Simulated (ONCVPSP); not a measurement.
**astatine: excitation energies, all-electron against ONCV**

astatine, optimised norm-conserving Vanderbilt (ONCV), made with ONCVPSP 4.0.1 (Wu-Cohen, fully relativistic). Core [Xe] 4f14, reference 5d10 6s2 6p5. Waves: 6s: rc 1.65 bohr, ncon 5, nbas 10, qcut 3.2 1/bohr, 2 projectors, debl 2.2 Ha; 6p: rc 2.40 bohr, ncon 4, nbas 9, qcut 3.7 1/bohr, 2 projectors, debl 3.9 Ha; 5d: rc 1.65 bohr, ncon 4, nbas 8, qcut 7.1 1/bohr, 2 projectors, debl 1.8 Ha. Local part: polynomial inside 1.25 bohr (lpopt 5, dvloc0 2 Ha). Core correction: none.

Open shells are filled in proportion to 2j + 1.

Energies are relative to the spin-unpolarised reference configuration 5d10 6s2 6p5; without spin polarisation the order of configurations can differ from experiment.

```json
{"valence configuration": "5d10 6s2 6p4", "charge": "+1", "ΔE all-electron (eV)": "10.739", "error AE − PS (meV)": "+0.7"}
{"valence configuration": "5d10 6s2 6p2", "charge": "+3", "ΔE all-electron (eV)": "57.734", "error AE − PS (meV)": "-3.3"}
```

Q: What are ΔE and the potential's error for 5d10 6s2 6p1?

A: ΔE = 95.263 eV all-electron; the error (AE − PS) is -24 meV.

Q: What are ΔE and the potential's error for 5d10 6s2 6p3?

A: ΔE = 29.745 eV all-electron; the error (AE − PS) is +1.3 meV.

Levels in the configuration 5d10 6s2 6p2:

```tsv
level	all-electron (eV)	pseudo (eV)
5d j=5/2	-67.849	-67.742
5d j=3/2	-71.816	-71.708
6s j=1/2	-47.329	-47.315
6p j=3/2	-31.259	-31.266
6p j=1/2	-35.516	-35.533
```

Note: ghosts flagged at negative energy: s at -56.9 eV, d3/2 at -0.58 eV; GHOST(+) flagged for p3/2 at 40.9 eV, p1/2 at 66.6 eV. A true bound ghost makes a file unfit for plane-wave use.

Timing: the ONCVPSP run behind this needed 9.1 s (wall time) on one thread (processor not recorded).
